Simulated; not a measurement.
Reactions of `[SiH3][SiH2]I`.

Calculated with an electronic-structure code (gas phase, PBE0-D4/def2-TZVP geometries, no zero-point term in ΔE). CCSD(T)/CBS adds triple-zeta CCSD(T) − MP2 to the extrapolated MP2 energy (def2 sets, frozen cores). This one scheme is used for every species. Functionals use def2-TZVPP. def2 core potentials past Kr. For I outer-core shells are correlated without core-valence functions, which leaves a few kJ/mol of doubt a bond. One conformer a species, not always the lowest. Close contacts that the SMILES don't draw, and that count in the energies: H···Al 2.01 Å in `[AlH2][SiH2][SiH2][SiH3]`.

| reaction | r2SCAN-D4 (kJ/mol) | ωB97M-V (kJ/mol) | HF/CBS(def2) (kJ/mol) | ωB97X-V (kJ/mol) | CCSD(T)/CBS(def2) (kJ/mol) |
| --- | --- | --- | --- | --- | --- |
| `[SiH3][SiH2]I` + `CBS` → `CBS[SiH3]` + `[SiH3]I` | -41 | -47 | -54 | -42 | -44 |
| `[SiH3][SiH2]I` + `[AlH2][SiH3]` → `[AlH2][SiH2][SiH2][SiH3]` + HI | 49 | 58 | 102 | 59 | 61 |
| `[SiH3][SiH2]I` + `OBF` → `FBO[SiH2][SiH3]` + HI | 9 | 6 | -4 | 5 | 11 |
| `[SiH3][SiH2]I` + `OB(Cl)CF` → `FCB(Cl)O[SiH3]` + `[SiH3]I` | -86 | -95 | -123 | -91 | -93 |
| `[SiH3][SiH2]I` + `C[SiH2]N` → `C[SiH2]N[SiH3]` + `[SiH3]I` | -44 | -54 | -69 | -49 | -50 |
| `[SiH3][SiH2]I` + `CBO` → `CBO[SiH2][SiH3]` + HI | 18 | 15 | 5 | 14 | 19 |
| `[SiH3][SiH2]I` + `N[SiH2]S` → `[SiH3]N[SiH2]S` + `[SiH3]I` | -45 | -55 | -69 | -50 | -52 |
| `[SiH3][SiH2]I` + `O[SiH2]S` → `O[SiH2]S[SiH2][SiH3]` + HI | 25 | 26 | 40 | 27 | 29 |
| `[SiH3][SiH2]I` + H–F → `F[SiH2]I` + SiH₄ | -127 | -133 | -159 | -129 | -123 |
| `[SiH3][SiH2]I` + `C1[SiH2]S1` → `[SiH3][SiH]1CS1` + `[SiH3]I` | -3 | -2 | -2 | -2 | -2 |

Largest T1 diagnostic: 0.014, for `[AlH2][SiH2][SiH2][SiH3]`.

Wall-clock times of runs on species here (2 to 14 atoms): PBE0-D4/def2-TZVPP single point (24 runs), 0.15 to 6.5 s each; B97M-V/def2-TZVPP single point (20 runs), 0.45 to 14 s each; PBE0-D4/def2-TZVP relaxation (24 runs), 0.76 s to 3.9 min each; PBE0-D4/def2-TZVP vibrational analysis (20 runs), 1.2 s to 4.1 min each. They ran on 2 to 4 threads of various AMD EPYC, Arm Neoverse and Intel Xeon processors (where recorded). Some hosts were shared, and the program was a development build.
